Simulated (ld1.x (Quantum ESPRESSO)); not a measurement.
**Ce (Z = 58): ultrasoft pseudisation with LDA (PZ), scalar-relativistic reference atom.**

- Element: Ce
- Generator: ld1.x (Quantum ESPRESSO) 7.5
- Type: ultrasoft
- Functional: LDA (PZ)
- Relativity: scalar-relativistic
- Frozen core: [Kr] 4d10
- Valence charge: 12
- Reference configuration: 4f1 5s2 5p6 5d1 6s1.75 6p0.25
- Partial waves: 5s (bound): rcut 2.00, rcutus 2.15 bohr; 6s (bound): rcut 2.00, rcutus 2.15 bohr; 5p (bound): rcut 2.30, rcutus 2.70 bohr; 6p (bound): rcut 2.30, rcutus 2.70 bohr; 5d (bound): rcut 2.30, rcutus 2.95 bohr; 5d channel at 0.2 Ry: rcut 2.30, rcutus 2.95 bohr; 4f (bound): rcut 1.70, rcutus 2.10 bohr; 4f channel at 2.55 Ry: rcut 1.70, rcutus 2.10 bohr
- Local potential: all-electron potential smoothed inside 2.25 bohr (lloc = -2)
- Core correction: Bessel-smoothed model core inside 2.10 bohr
- Augmentation charge: built from norm-conserving waves at rcut, not smoothed further

(1) Is the overlap operator S = 1 + Σ q|β⟩⟨β| positive definite (Bessel basis up to 400 Ry)?

(2) Tests: 4f1 5s2 5p6 5d1 6s2 6p0; 4f1 5s2 5p6 5d1 6s1 6p0; 4f1 5s2 5p6 5d1 6s0 6p0; 4f1 5s2 5p6 5d1 6s0 6p2; 4f1 5s2 5p6 5d0 6s0 6p0; 4f1 5s2 5p6 5d1 6s0 6p1; 4f0 5s2 5p6 5d1 6s2 6p0. Which has the largest error in its energy relative to the reference configuration, and how large is it?

A Bessel basis up to 400 Ry misses an occupied level by 0.68 Ry, so cutoffs and ghosts were not judged. The potential misses its own reference levels by up to 2.3 eV, so it is not fit for use.

Results:

(1) Yes: its lowest eigenvalue is 0.15 (s channel).

(2) 4f0 5s2 5p6 5d1 6s2 6p0, with -3053 meV (all-electron minus pseudo) on +12.08 eV.

The calculation behind this took 3.5 s (wall time) on one thread (processor not recorded).
